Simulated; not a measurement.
Relaxation path of Ti(OH)4 (intended: bonds 4 H–O, 4 O–Ti) (bond O8-H9 stretched by 1.4 A). Level of theory: PBE0/def2-TZVP, unrestricted as run.

```xyz
9

Ti     0.0848    -0.0058    -0.1555
O      1.4273    -0.2896    -1.1979
H      2.3577    -0.0939    -1.3210
O      0.5688     0.1354     1.4964
H      0.6311     0.9169     2.0537
O     -0.6628     1.5080    -0.5821
H     -1.2011     1.6390    -1.3692
O     -1.1107    -1.2595    -0.3202
H     -2.0953    -2.5507     1.3955
```
Charge 0, spin multiplicity 3.

Energy above the end point at the optimiser's evaluations (trial steps that it rejected included):

```
evaluation | kcal/mol
        1 | ############################## 12.09
        2 | ######## 3.26
        4 | ## 0.85
        5 | #### 1.62
        6 | # 0.56
        8 | # 0.48
        9 | # 0.22
       11 |  0.12
       12 |  0.09
       13 |  0.13
       15 |  0.07
       16 |  0.05
       17 |  0.10
       19 |  0.01
       20 |  0.02
       22 |  0.00
       23 |  0.00
       24 |  0.00
       26 |  0.00
       27 |  0.00
```

Distances along the way (Å):

```csv
evaluation,O8–H9
1,2.36
6,2.90
11,3.40
16,3.52
21,3.66
27,3.68
```

Outcome: it ends as separated H3O4Ti + H (closest contact O8···H9 3.7 Å); not proven a minimum (small imaginary modes left: 12i and 8i cm⁻¹) (C1). The multiplicity was held at 3; other spin states were not compared. Intact Ti(OH)4 (Ti(IV), d⁰) has a closed-shell singlet ground state, so this path runs on an excited, triplet surface. Which piece holds the spin is not read from the run. Distances between the pieces and their soft modes are only loosely converged. Another start of this set ends 38.9 kcal/mol lower at this level (the intended structure, also as a triplet, bonds 4 H–O, 4 O–Ti; C1). <S²> = 2.01.
